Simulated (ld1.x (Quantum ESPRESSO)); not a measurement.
Ce: RRKJ pseudisation with LDA (PZ), scalar-relativistic reference atom.

Input for ld1.x (Quantum ESPRESSO) 7.5:

```
&input
   title='Ce', zed=58., rel=1, dft='PZ', iswitch=3,
   config='[Xe] 4f1 5d1 6s1.75 6p0',
   nld=4, rlderiv=3.70, eminld=-5.0, emaxld=5.0, deld=0.02
 /
 &inputp
   pseudotype=2, tm=.false., rho0=0.01, lloc=0,
   nlcc=.false.,
   file_pseudopw='Ce.UPF', file_wfcaegen='ae.wfc', file_wfcncgen='nc.wfc', file_beta='beta', file_chi='chi'
 /
4
5P  2  1   6.00   0.00  2.40  2.40  0.0
5D  3  2   1.00   0.00  3.40  3.40  0.0
4F  4  3   1.00   0.00  0.80  0.80  0.0
5S  1  0   2.00   0.00  1.60  1.60  0.0
 &test
   configts(1)='4f1 5s2 5p6 5d1 6s1.75 6p0'
 /
```

Command:

```bash
ld1.x < Ce.in > Ce.out
```

Resulting log (shortened: banner, matrices, multipoles, cross overlaps and the repeated all-electron block are left out):

```
Program LD1 v.7.5
     --------------------------- All-electron run ----------------------------

     Ce
     scalar relativistic calculation

     atomic number is 58.00
     dft =PZ   lsd =0 sic =0 latt =0  beta=0.20 tr2=1.0E-14
     Exchange-correlation= PZ
                           (   1   1   0   0   0   0   0)
     mesh =1255 r(mesh) = 100.94310 a.u. xmin = -7.00 dx = 0.01250
     1 Ry =  13.60569312 eV, c = 137.03599908

     n l     nl                  e(Ry)          e(Ha)          e(eV)
     1 0     1S 1( 2.00)     -2956.9462     -1478.4731    -40231.3030
     2 0     2S 1( 2.00)      -473.6168      -236.8084     -6443.8855
     2 1     2P 1( 6.00)      -424.3926      -212.1963     -5774.1560
     3 0     3S 1( 2.00)      -102.0320       -51.0160     -1388.2166
     3 1     3P 1( 6.00)       -86.3757       -43.1879     -1175.2017
     4 0     4S 1( 2.00)       -20.6985       -10.3493      -281.6175
     4 1     4P 1( 6.00)       -15.5833        -7.7916      -212.0214
     3 2     3D 1(10.00)       -64.0774       -32.0387      -871.8178
     5 0     5S 1( 2.00)        -3.0954        -1.5477       -42.1146
     5 1     5P 1( 6.00)        -1.8145        -0.9072       -24.6875
     4 2     4D 1(10.00)        -8.2194        -4.1097      -111.8309
     4 3     4F 1( 1.00)        -0.5146        -0.2573        -7.0012
     5 2     5D 1( 1.00)        -0.3301        -0.1651        -4.4916
     6 0     6S 1( 1.75)        -0.3709        -0.1854        -5.0459
     6 1     6P 1( 0.00)        -0.1764        -0.0882        -2.3998

     final scf error:  4.5E-15 reached in  28 iterations

     Etot =  -17707.694027 Ry,   -8853.847014 Ha, -240925.450848 eV

     Ekin =   18764.739118 Ry,    9382.369559 Ha,  255307.281973 eV
     Encl =  -42901.114436 Ry,  -21450.557218 Ha, -583699.397644 eV
     Eh   =    6833.800432 Ry,    3416.900216 Ha,   92978.591537 eV
     Exc  =    -405.119141 Ry,    -202.559571 Ha,   -5511.926714 eV

     normalization and overlap integrals

     s(1S/1S) =  1.000000  <r> =   0.0246  <r2> =    0.0008  r(max) =   0.0158
     s(2S/2S) =  1.000000  <r> =   0.1053  <r2> =    0.0131  r(max) =   0.0887
     s(2P/2P) =  1.000000  <r> =   0.0924  <r2> =    0.0104  r(max) =   0.0717
     s(3S/3S) =  1.000000  <r> =   0.2790  <r2> =    0.0889  r(max) =   0.2534
     s(3P/3P) =  1.000000  <r> =   0.2770  <r2> =    0.0889  r(max) =   0.2502
     s(4S/4S) =  1.000000  <r> =   0.6377  <r2> =    0.4589  r(max) =   0.5928
     s(4P/4P) =  1.000000  <r> =   0.6752  <r2> =    0.5185  r(max) =   0.6154
     s(3D/3D) =  1.000000  <r> =   0.2537  <r2> =    0.0759  r(max) =   0.2049
     s(5S/5S) =  1.000000  <r> =   1.5147  <r2> =    2.5791  r(max) =   1.3697
     s(5P/5P) =  1.000000  <r> =   1.7593  <r2> =    3.5112  r(max) =   1.5327
     s(4D/4D) =  1.000000  <r> =   0.7448  <r2> =    0.6434  r(max) =   0.6551
     s(4F/4F) =  1.000000  <r> =   1.1008  <r2> =    1.6099  r(max) =   0.7061
     s(5D/5D) =  1.000000  <r> =   2.8835  <r2> =    9.9510  r(max) =   2.1751
     s(6S/6S) =  1.000000  <r> =   4.1976  <r2> =   19.8730  r(max) =   3.6312
     s(6P/6P) =  1.000000  <r> =   5.5049  <r2> =   34.3582  r(max) =   4.7212

     ------------------------ End of All-electron run ------------------------

     --------------------- Generating NC pseudopotential ---------------------

      Generating local pot.: lloc=0, matching radius rcloc =   1.6000

      Wfc   5P  rcut= 2.374  Estimated cut-off energy=       32.28 Ry
      This function has    0 nodes for 0 < r <    2.374

      Wfc   5D  rcut= 3.369  Estimated cut-off energy=       20.65 Ry
      This function has    0 nodes for 0 < r <    3.369

      Wfc   4F  rcut= 0.790  Estimated cut-off energy=      467.45 Ry
      This function has    0 nodes for 0 < r <    0.790

     ------------------- End of pseudopotential generation -------------------

     Computing logarithmic derivative in   3.69998
     Message from routine compute phi:
     negative determinant

      ld=  -0.184165 f2ae  0.087121 faenor  0.581947
     Computing logarithmic derivative in   3.69998
     Computing the partial wave expansion
       no projector for channel:   0
     R is outside the sphere for l=    1 j= 0.00
     R is outside the sphere for l=    2 j= 0.00
     R is outside the sphere for l=    3 j= 0.00

     ---------------------- Testing the pseudopotential ----------------------

     Ce
     scalar relativistic calculation

     atomic number is 58.00   valence charge is 12.00
     dft =PZ   lsd =0 sic =0 latt =0  beta=0.20 tr2=1.0E-14
     mesh =1255 r(mesh) = 100.94310 xmin = -7.00 dx = 0.01250

     n l     nl             e AE (Ry)        e PS (Ry)    De AE-PS (Ry)
     4 3     4F   1( 1.00)       -0.51458       -0.51458       -0.00000
     1 0     5S   1( 2.00)       -3.09537       -3.09539        0.00002
     2 1     5P   1( 6.00)       -1.81450       -1.81450        0.00000
     3 2     5D   1( 1.00)       -0.33013       -0.33013        0.00000
     2 0     6S   1( 1.75)       -0.37087       -0.37493        0.00406
     3 1     6P   1( 0.00)       -0.17639       -0.17769        0.00131

     eps = 9.2E-15  iter = 23

     Etot =  -17707.694027 Ry,   -8853.847014 Ha, -240925.450848 eV
     Etotps =   -77.305480 Ry,     -38.652740 Ha,   -1051.794636 eV

     Ekin =      39.947310 Ry,      19.973655 Ha,     543.510847 eV
     Encl =    -147.221203 Ry,     -73.610601 Ha,   -2003.046509 eV
     Ehrt =      61.621465 Ry,      30.810732 Ha,     838.402737 eV
     Ecxc =      -9.410967 Ry,      -4.705483 Ha,    -128.042725 eV
     Epseu=     -22.242085 Ry,     -11.121043 Ha,    -302.618986 eV

     ---------------------- End of pseudopotential test ----------------------
```

Generation and configuration tests took about 2.2 s on one core of a shared server CPU.
